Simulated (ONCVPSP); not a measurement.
Transferability test, ONCV potential for Pu

- Element: Pu (Z = 94)
- Generator: ONCVPSP 4.0.1
- Type: optimised norm-conserving Vanderbilt (ONCV)
- Functional: PBE
- Relativity: scalar-relativistic
- Frozen core: [Xe] 4f14 5d10
- Valence charge: 16
- Reference configuration: 5f6 6s2 6p6 7s2
- Partial waves: 6s+7s: rc 2.70 bohr, ncon 3, nbas 6, qcut 4 1/bohr, 2 projectors; 6p: rc 1.90 bohr, ncon 4, nbas 7, qcut 4.2 1/bohr, 2 projectors, debl 3.3 Ha; d scattering state at 0.11 Ha: rc 2.60 bohr, ncon 4, nbas 7, qcut 4.2 1/bohr, 2 projectors, debl 4 Ha; 5f: rc 1.20 bohr, ncon 4, nbas 7, qcut 9 1/bohr, 2 projectors, debl 3.1 Ha
- Local potential: polynomial inside 0.85 bohr (lpopt 4, dvloc0 0 Ha)
- Core correction: polynomial model core, fcfact 0.7

In the d channel the program set the typed energies aside and used 0.050, 4.050 Ha.

Energies are relative to the spin-unpolarised reference configuration 5f6 6s2 6p6 7s2; without spin polarisation the order of configurations can differ from experiment. Not all tests gave a result: 1 of 4 tests not solved or not reliable.

```csv
valence configuration,charge,ΔE all-electron (eV),error AE − PS (meV)
5f6 6s2 6p6 7s1,+1,6.329,-3.9
5f6 6s2 6p6 7s0,+2,18.049,-12
5f5 6s2 6p6 7s2,+1,7.164,+55
```

Note: ghosts flagged at negative energy: s at -259.9 eV, p at -86.4 eV; GHOST(+) flagged for d at 41.4 eV. A true bound ghost makes a file unfit for plane-wave use.

The ONCVPSP run behind this needed 8.1 s on one thread (processor not recorded).
